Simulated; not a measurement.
Ru(AsH3)2(CO)3 (C₃H₆As₂O₃Ru), relaxed as a singlet with RKS PBE0-D4/def2-SVP, starting from the GFN2-xTB geometry. Force threshold 0.02 eV/Å.

In the def2 sets Ru takes a core potential; there is no spin–orbit coupling.

Start:

| atom | x (Å) | y (Å) | z (Å) |
| --- | --- | --- | --- |
| Ru1 | 0.004 | 0.001 | -0.005 |
| As2 | -0.207 | -1.632 | 1.660 |
| H3 | 0.056 | -3.088 | 1.445 |
| H4 | -1.480 | -1.931 | 2.382 |
| H5 | 0.569 | -1.639 | 2.938 |
| As6 | 0.205 | 1.656 | -1.649 |
| H7 | -0.955 | 2.380 | -2.251 |
| H8 | 0.815 | 1.432 | -2.996 |
| H9 | 0.960 | 2.935 | -1.476 |
| C10 | -1.098 | -1.037 | -1.188 |
| O11 | -1.750 | -1.655 | -1.907 |
| C12 | 1.905 | -0.272 | -0.030 |
| O13 | 3.043 | -0.441 | -0.036 |
| C14 | -0.792 | 1.275 | 1.189 |
| O15 | -1.276 | 2.017 | 1.924 |

```
         step   energy (eV)  largest force component (eV/Å)  SCF passes
            1  -133569.6421                           1.206          20
            2  -133569.8203                           0.395          23
            3  -133569.8830                           0.086          22
            4  -133569.8840                           0.046          24
            5  -133569.8850                           0.029          22
            6  -133569.8856                           0.046          23
            7  -133569.8860                           0.067          24
            8  -133569.8868                           0.174          22
            9  -133569.8884                           0.148          23
           10  -133569.8935                           0.012          22
           11  -133569.8952                           0.281          22
           13  -133569.9042                           0.019          21
           15  -133569.9067                           0.120          22
           17  -133569.9097                           0.076          24
           19  -133569.9121                           0.033          22
           21  -133569.9130                           0.102          23
23 (rejected)  -133569.9138                           0.116          22
           25  -133569.9152                           0.176          22
           27  -133569.9213                           0.017          22
           29  -133569.9259                           0.314          24
           31  -133569.9330                           0.009          22
```

Force components are those of the run's own axes.

End:

| atom | x (Å) | y (Å) | z (Å) |
| --- | --- | --- | --- |
| Ru1 | 0.000 | 0.002 | -0.001 |
| As2 | -0.212 | -1.693 | 1.693 |
| H3 | -0.881 | -3.004 | 1.349 |
| H4 | -0.985 | -1.385 | 2.955 |
| H5 | 1.034 | -2.254 | 2.340 |
| As6 | 0.212 | 1.695 | -1.696 |
| H7 | -0.770 | 2.845 | -1.724 |
| H8 | 0.117 | 1.303 | -3.154 |
| H9 | 1.486 | 2.506 | -1.780 |
| C10 | -0.819 | -1.171 | -1.272 |
| O11 | -1.310 | -1.882 | -2.034 |
| C12 | 1.899 | -0.011 | 0.227 |
| O13 | 3.043 | -0.020 | 0.370 |
| C14 | -1.081 | 1.182 | 1.047 |
| O15 | -1.734 | 1.888 | 1.681 |

By distances, no bond broke or formed. The bond that changes most is Ru1–As6, from 2.34 to 2.41 Å (atoms count from 1).

The force fell under the threshold at step 10, but the optimiser went on and released 0.040 eV more. No frequencies were taken in this run, so the end may be a saddle point.

It took 81 s on 2 threads of AMD EPYC 7R13 on a shared host and a share (18 GiB) of an NVIDIA H100 80GB HBM3, peak host memory 1.1 GiB.
